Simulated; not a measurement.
Reactions of CH$_{5}$NOSeSi, SMILES `N=C(O)[SiH2][SeH]`.

Program: an electronic-structure code. Geometries: PBE0-D4/def2-TZVP. ΔE: electronic, gas phase. CCSD(T)/CBS adds triple-zeta CCSD(T) − MP2 to the extrapolated MP2 energy (def2 sets, frozen cores). This one scheme is used for every species. Functionals use def2-TZVPP. For Br, Se outer-core shells are correlated without core-valence functions, which leaves a few kJ/mol of doubt a bond. Scalar relativity is left out up to krypton. One conformer a species, not always the lowest. Close contacts that the SMILES don't draw, and that count in the energies: Se···B 2.25 Å in `B[SiH](F)[SeH]`.

```tsv
reaction	ωB97M-V (kJ/mol)	PBE-D4 (kJ/mol)
`N=C(O)[SiH2][SeH]` + H₂O → `O[SiH2][SeH]` + `N=CO`	-121	-109
`N=C(O)[SiH2][SeH]` + `B[SiH2]F` → `B[SiH](F)[SeH]` + `N=C(O)[SiH3]`	-43	-65
`N=C(O)[SiH2][SeH]` + PH₃ → `P[SeH]` + `N=C(O)[SiH3]`	32	29
`N=C(O)[SiH2][SeH]` + `P[SeH]` → `P[Se][SiH2][SeH]` + `N=CO`	-90	-92
`N=C(O)[SiH2][SeH]` + HBr → `[SeH][SiH2]Br` + `N=CO`	-119	-115
`N=C(O)[SiH2][SeH]` + `C[SiH3]` → `C[SiH2][SiH2][SeH]` + `N=CO`	-26	-39
`N=C(O)[SiH2][SeH]` + `[AlH3]` → `N=[C](O)[AlH2]` + `[SiH3][SeH]`	-24	-23
`N=C(O)[SiH2][SeH]` + HBr → `N=C(O)Br` + `[SiH3][SeH]`	51	46
`N=C(O)[SiH2][SeH]` + `C1=NCC1` → `[SeH]C1CC=N1` + `N=C(O)[SiH3]`	86	85
`N=C(O)[SiH2][SeH]` + `CC(C)=N` → `CC(=N)C[SeH]` + `N=C(O)[SiH3]`	95	94
```

Q: Give the CCSD(T)/CBS values in the same order. (Estimate.)

A: the program gave: -116, -37, 33, -94, -120, -29, -24, 55, 85, 94 kJ/mol.

Largest T1 diagnostic: 0.015, for `N=[C](O)[AlH2]`.

Wall-clock times of runs on species here (2 to 12 atoms): PBE-D4/def2-TZVPP single point (22 runs), 0.25 to 16 s each; B97M-V/def2-TZVPP single point (19 runs), 0.55 to 33 s each; PBE0-D4/def2-TZVP relaxation (22 runs), 0.8 s to 3.4 min each; PBE0-D4/def2-TZVP vibrational analysis (19 runs), 0.8 s to 7.7 min each. They ran on 2 to 4 threads of various AMD EPYC, Arm Neoverse and Intel Xeon processors (where recorded). Some hosts were shared, so the times are rough. The program was a development build.
